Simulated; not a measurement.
CH5BGaN, SMILES `[GaH2][N]1BC1` from Hartree–Fock to CCSD(T)

```xyz
9

Ga    1.3854   -0.8287   -0.8677
N    -0.0836   -0.1784    0.0229
B    -1.2807   -0.2867    0.6699
C    -0.6627    1.1117    0.5047
H     1.4173   -2.3736   -1.0809
H     2.4514    0.2161   -1.3221
H    -2.0988   -1.0665    1.0238
H    -1.0005    1.8026   -0.2663
H    -0.1278    1.6038    1.3157
```

Total charge 0; spin multiplicity 1. Correlated methods include outer-core shells of Ga, which these sets cover unevenly. Scalar relativity is left out up to krypton. The structure was optimised at the PBE0-D4/def2-TZVP level. Frozen core, restricted reference.

```csv
basis,HF (Eh),MP2 corr.,CCSD corr.,(T),CCSD(T) total
def2-SVP,-2042.80143,-0.59831,-0.62305,-0.02171,-2043.44619
def2-TZVPP,?,?,?,-0.03124,?
def2-QZVPP,-2043.22903,?,–,–,–
```

(1) Fill in the withheld values. (An estimate is asked.)

Results:

(1) The program gave: def2-TZVPP HF (Eh): -2043.18253; def2-TZVPP MP2 corr.: -0.69850; def2-TZVPP CCSD corr.: -0.72071; def2-TZVPP CCSD(T) total: -2043.93448; def2-QZVPP MP2 corr.: -0.97628.

Wall times of runs on this molecule (9 atoms): PBE0-D4/def2-SVP single point, 1.9 s; CCSD(T)/def2-SVP single point, 7.5 s; PBE0-D4/def2-TZVP relaxation, 68 s; PBE0-D4/def2-TZVP vibrational analysis, 3.1 min. They ran on 2 threads of Arm Neoverse V1. The hosts were shared, so the times are rough. The program was a development build.
